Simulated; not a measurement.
Pulling on the B1–Cl4 bond in BClH2 (SMILES BCl) (multiplicity 1 held, fragments rigid). Energies count from the point at 1.742 Å.
Geometry at that point (charge 0, multiplicity 1):
```xyz
4

B     -0.017    -0.399    -1.118
H     -1.066    -0.490    -1.663
H      1.016    -0.683    -1.625
Cl     0.008     0.186     0.522
```

Unrestricted levels (U-) break spin symmetry where that is lower. Active spaces are followed from a long bond inwards. Curves can end on different states.

Frozen-core correlation.

Run with an electronic-structure code (Gaussian orbitals). Values without a source in brackets are computed.

Problem. Give the energy at R = 5.575 Å at the level U-r2SCAN/cc-pV(T+d)Z.

Solution. 515 kJ/mol

Problem. What energy at R = 5.575 Å does FIC-MRCISD+Q on CASSCF(6,4)/cc-pV(T+d)Z give?

Solution. 518 kJ/mol

Doubts at one or more of the structures used: a spin-contaminated determinant (U-r2SCAN/cc-pV(T+d)Z); active orbitals that take no part (FIC-MRCISD+Q on CASSCF(6,4)/cc-pV(T+d)Z).

The program is a code for electronic structure.
